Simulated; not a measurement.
A set of 12 reactions (group exchange), with CCSD(T)/CBS values in kJ/mol:

```
                                                                              reaction     ΔE
       `[F][W](=[S])(=[S])[Cl]` + `CC=C(C)C` → `[CH3][W]([F])(=[S])=[S]` + `CC(C)=CCl`  136.5
                                               `OCBBr` + `C=COCO` → `C=CBBr` + `OCOCO`  -38.7
                                                    `OCBBr` + SiH₄ → `OCB[SiH3]` + HBr  117.6
                                         `COB(N)OC` + `C1=CN1` → `CC1=CN1` + `COB(N)O`  -87.3
                                 `C#C[Se][SiH3]` + `BC=C` → `B/C=C/[Se][SiH3]` + `C#C`  -12.6
`C[O][Sn]([O]C)([O]C)[O]C` + `C[O][GaH2]` → `CC[O][GaH2]` + `C[O][Sn]([OH])([O]C)[O]C`  -70.2
                                           `O[SiH2]C(O)O` + `BB` → `BB[SiH2]O` + `OCO`  -32.2
                          `[OH][AlH][SiH3]` + `CB(C)S` → `CB(S)C[SiH3]` + `[OH][AlH2]`   -3.0
                                `N[CH2][GeH2][OH]` + SiH₄ → `N[CH2][GeH2][SiH3]` + H₂O    6.0
                                 `[CH3][AlH][I]` + `COCF` → `CO[CH2][AlH][CH3]` + `FI`  302.5
                                                     `BCB(B)F` + CH₄ → `BB(C)F` + `BC`   18.1
                         `C[O][Al]([NH2])[NH2]` + SiH₄ → `C[O][Al]([NH2])[SiH3]` + NH₃   72.3
```

Calculated with an electronic-structure code (gas phase, PBE0-D4/def2-TZVP geometries, no zero-point term in ΔE). CCSD(T)/CBS is the MP2 limit (def2-TZVPP, def2-QZVPP) plus CCSD(T) − MP2 in def2-TZVPP, frozen cores. This one scheme is used for every species. Functionals use def2-TZVPP. B3LYP here is the variant with VWN-RPA as its local correlation; programs differ in this. def2 core potentials past Kr. For Br, Ga, Ge, I, Se, Sn, W outer-core shells are correlated without core-valence functions, which leaves a few kJ/mol of doubt a bond. Scalar relativity is left out up to krypton. One conformer a species, not always the lowest. Close contacts that the SMILES don't draw, and that count in the energies: H···B 1.34 Å in `BB[SiH2]O`.

Give the mean, mean absolute and largest difference (level minus CCSD(T)/CBS, kJ/mol) for: PBE-D4, r2SCAN-D4, ωB97M-V, B2PLYP, PBE, PBE0, B3LYP, MP2/def2-TZVPP, SCS-MP2/def2-TZVPP, HF/def2-QZVPP, MP2/def2-QZVPP, SCS-MP2/def2-QZVPP, MP2/CBS(def2), CCSD/CBS(def2). (Estimate.)

The calculation gave: 
| level | mean | mean absolute | largest |
| --- | --- | --- | --- |
| PBE-D4 | -4.9 | 10.1 | -22.3 |
| r2SCAN-D4 | 0.3 | 4.0 | -8.5 |
| ωB97M-V | 0.8 | 3.3 | 5.9 |
| B2PLYP | 4.0 | 4.5 | 13.7 |
| PBE | -3.9 | 9.7 | -22.9 |
| PBE0 | -1.0 | 6.6 | -14.0 |
| B3LYP | 3.6 | 6.5 | 20.0 |
| MP2/def2-TZVPP | 3.3 | 7.8 | 24.5 |
| SCS-MP2/def2-TZVPP | 5.2 | 7.5 | 14.7 |
| HF/def2-QZVPP | 15.1 | 18.6 | 83.4 |
| MP2/def2-QZVPP | 2.1 | 7.3 | 16.0 |
| SCS-MP2/def2-QZVPP | 4.1 | 6.4 | 12.9 |
| MP2/CBS(def2) | 1.6 | 7.3 | 16.1 |
| CCSD/CBS(def2) | 1.6 | 2.9 | 12.8 |

The largest T1 diagnostic in the set is 0.022, for `[CH3][W]([F])(=[S])=[S]` (customary mark 0.02).

CCSD(T)/CBS is a level of theory with its own doubt, and the functionals carry their triple-zeta basis error, so these figures describe this set and don't rank the functionals.

Wall-clock times of runs on species here (2 to 21 atoms): PBE-D4/def2-TZVPP single point (45 runs), 0.25 to 11 s each on 2 to 8 threads, plus one NVIDIA H100 GPU for 2 of the runs; r2SCAN-D4/def2-TZVPP single point (45 runs), 0.45 to 14 s each on 2 to 8 threads, plus one NVIDIA H100 GPU for 2 of the runs; CCSD(T)/def2-QZVPP single point (10 runs), 1.4 to 30 s each on 2 threads, plus one NVIDIA H100 GPU for 2 of the runs; wB97M-V/def2-TZVPP single point (45 runs), 0.55 to 26 s each on 2 to 8 threads, plus one NVIDIA H100 GPU for 2 of the runs; MP2/def2-QZVPP single point (35 runs), 3.2 to 48 s each on 2 to 8 threads, plus one NVIDIA H100 GPU for 2 of the runs; PBE0-D4/def2-TZVP vibrational analysis (34 runs), 0.8 s to 4.6 min each on 2 to 8 threads. They ran on various AMD EPYC, Arm Neoverse and Intel Xeon processors (where recorded). Some hosts and some GPUs were shared, and the program was a development build.
